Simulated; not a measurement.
`[F][GaH][ZnH]` + `CI` → `[F][GaH][I]` + `[CH3][ZnH]`  (formal exchange of groups at a Ga–Zn bond)

Calculated with an electronic-structure code (gas phase, PBE0-D4/def2-TZVP geometries, no zero-point term in ΔE). CBS: MP2 limit from def2 TZ/QZ plus the TZ coupled-cluster correction, frozen cores. DFT in def2-TZVPP. HSE06 is defined as in plane-wave codes. Elements past krypton have def2 core potentials. For Ga, I outer-core shells are correlated without core-valence functions, which leaves a few kJ/mol of doubt a bond. Scalar relativity is left out up to krypton.

`[F][GaH][ZnH]`:

Cartesian coordinates in Å:
```
F 0.962 0.389 -1.944
Ga -0.360 0.407 -0.757
Zn 0.300 -0.614 1.369
H -1.638 1.085 -1.385
H 0.735 -1.267 2.717
```

`CI`:

```xyz
5

C     0.015    0.042   -0.223
I    -0.125   -0.352    1.864
H     0.811   -0.578   -0.623
H    -0.942   -0.209   -0.671
H     0.241    1.097   -0.346
```

`[F][GaH][I]`:

Z-matrix (Å, degrees):
```
Ga
F 1 1.748
I 1 2.462 2 114.0
H 1 1.548 2 119.0 3 -180.0
```

`[CH3][ZnH]`:

Cartesian coordinates in Å:
```
C 0.452 0.092 -0.538
Zn -0.786 -0.160 0.937
H 0.876 1.099 -0.527
H 1.279 -0.621 -0.482
H -0.049 -0.050 -1.499
H -1.771 -0.360 2.109
```

(1) Is it downhill or uphill in electronic energy at CCSD(T)/CBS, and by how much? (Estimate.)

(2) What do these levels give: BLYP-D4, B97M-V, HSE06-D4, ωB97M-V, r2SCAN, HSE06, CCSD/def2-SVP, CCSD(T)/def2-SVP, HF/def2-TZVPP, MP2/def2-TZVPP, SCS-MP2/def2-QZVPP, CCSD/CBS(def2)? (Best estimate.)

Largest T1 diagnostic among the species: 0.016.

## Answers

(1) The calculation gave: Downhill: ΔE = -114.4 kJ/mol.

(2) Computed: BLYP-D4 -103.6, B97M-V -115.0, HSE06-D4 -115.0, ωB97M-V -114.9, r2SCAN -122.3, HSE06 -114.1, CCSD/def2-SVP -122.2, CCSD(T)/def2-SVP -122.0, HF/def2-TZVPP -113.6, MP2/def2-TZVPP -132.4, SCS-MP2/def2-QZVPP -120.6, CCSD/CBS(def2) -113.4 kJ/mol.

Leaving LDA and LC-ωPBE aside and taking each functional with its dispersion term where it has one, the values, not all of them listed here, spread over 21.2 kJ/mol, from PBE-QIDH to BLYP-D4. LDA lies −12.0 kJ/mol from PBE without D4. In def2-TZVPP, CCSD(T) changes the Hartree–Fock value by −5.5 kJ/mol (the triples alone add −1.0 kJ/mol) and MP2 by −18.8 kJ/mol.

Wall-clock times of runs on species here (4 to 6 atoms): LC-wPBE/def2-TZVPP single point (3 runs), 0.7 to 2.1 s each on 2 to 4 threads; CCSD(T)/def2-SVP single point (2 runs), 0.5 to 2.3 s each on 2 to 4 threads; HSE06-D4/def2-TZVPP single point, 2.6 s on 2 threads; PBE0-D4/def2-TZVP relaxation (4 runs), 3.7 to 19 s each on 2 to 4 threads; CCSD(T)/def2-TZVPP single point (2 runs), 5.5 to 17 s each on 2 to 4 threads; CCSD(T)/def2-QZVPP single point, 63 s on 4 threads. They ran on Arm Neoverse V1 or Arm Neoverse V2 (where recorded). Some hosts were shared, so the times are rough. The program was a development build.
